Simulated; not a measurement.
Reactions of `[BH2][GeH2][SiH2][SiH3]`.

Computed with an electronic-structure code on PBE0-D4/def2-TZVP structures; ΔE is electronic, products minus reactants. CBS: MP2 limit from def2 TZ/QZ plus the TZ coupled-cluster correction, frozen cores. This one scheme is used for every species. For Ge outer-core shells are correlated without core-valence functions, which leaves a few kJ/mol of doubt a bond. Scalar relativity is left out up to krypton. One conformer a species, not always the lowest.

(1) Order these by ΔE at CCSD(T)/CBS, lowest first. (Best estimate.)
A. `[BH2][GeH2][SiH2][SiH3]` + `CSC=N` → `BN=CSC` + `[SiH3][SiH2][GeH3]`
B. `[BH2][GeH2][SiH2][SiH3]` + `[SiH3][SiH2][GeH3]` → `[SiH3][SiH2][GeH2][GeH2][SiH2][SiH3]` + BH₃
C. `[BH2][GeH2][SiH2][SiH3]` + `C=CB[SiH2][SiH3]` → `[SiH3][SiH2][GeH2][SiH2][SiH3]` + `BBC=C`
D. `[BH2][GeH2][SiH2][SiH3]` + H₂O → `[BH2][GeH2][OH]` + `[SiH3][SiH3]`
E. `[BH2][GeH2][SiH2][SiH3]` + `C[SiH](N)[SiH2]O` → `B[SiH2][SiH](C)N` + `[OH][GeH2][SiH2][SiH3]`
F. `[BH2][GeH2][SiH2][SiH3]` + H–F → `[BH2][GeH2][F]` + `[SiH3][SiH3]`
G. `[BH2][GeH2][SiH2][SiH3]` + `O[SiH2]F` → `[BH2][GeH2][O][SiH2]F` + `[SiH3][SiH3]`
H. `[BH2][GeH2][SiH2][SiH3]` + `C[O][AlH][Cl]` → `C[O][AlH][SiH2][SiH3]` + `[BH2][GeH2][Cl]`

Largest T1 diagnostic: 0.015, for `BN=CSC`.

## Answers

(1) A (-28.4 kcal/mol), B (-11.4 kcal/mol), C (-8.2 kcal/mol), F (-4.1 kcal/mol), G (-0.7 kcal/mol), D (+3.8 kcal/mol), E (+17.9 kcal/mol), H (+27.9 kcal/mol).

Wall-clock times of runs on species here (2 to 20 atoms): PBE0-D4/def2-TZVP relaxation (22 runs), 0.76 s to 3.4 min each on 2 to 6 threads, plus one NVIDIA H100 GPU for 2 of the runs; PBE0-D4/def2-TZVP vibrational analysis (14 runs), 0.8 s to 3.4 min each on 2 to 4 threads. They ran on various AMD EPYC, Arm Neoverse and Intel Xeon processors (where recorded). Some hosts and some GPUs were shared, so the times are rough. The program was a development build.
